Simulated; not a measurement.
Consider the formal exchange of groups at a Ga–C bond: `[CH3][Ga]([F])[SiH3]` + `CC(O)(F)C=N` → `N=[CH][Ga]([F])[SiH3]` + `CC(C)(O)F`.

Isolated molecules relaxed with PBE0-D4/def2-TZVP; ΔE leaves out vibrations. CBS: MP2 limit from def2 TZ/QZ plus the TZ coupled-cluster correction, frozen cores. DFT in def2-TZVPP. For Ga outer-core shells are correlated without core-valence functions, which leaves a few kJ/mol of doubt a bond. Scalar relativity is left out up to krypton. One conformer a species, not always the lowest.

(1) Is it downhill or uphill in electronic energy at CCSD(T)/CBS, and by how much? (An estimate is asked.)

(2) What do these levels give: ωB97X-V, PBE0, MP2/def2-QZVPP, SCS-MP2/def2-QZVPP, HF/CBS(def2), CCSD/CBS(def2)? (Estimate.)

Largest T1 diagnostic among the species: 0.015.

Answers

(1) The program gave: Uphill: ΔE = +21.9 kJ/mol.

(2) The calculation gave: ωB97X-V 22.5, PBE0 24.0, MP2/def2-QZVPP 24.1, SCS-MP2/def2-QZVPP 21.1, HF/CBS(def2) 18.6, CCSD/CBS(def2) 21.9 kJ/mol.

Wall times of runs on species here (10 to 12 atoms): PBE0-D4/def2-TZVPP single point (4 runs), 2.5 to 3.4 s each; CCSD(T)/def2-TZVPP single point (4 runs), 2.5 to 3.9 min each. They ran on 4 threads of Arm Neoverse V1 or Arm Neoverse V2 (where recorded). Some hosts were shared, so the times are rough. The program was a development build.
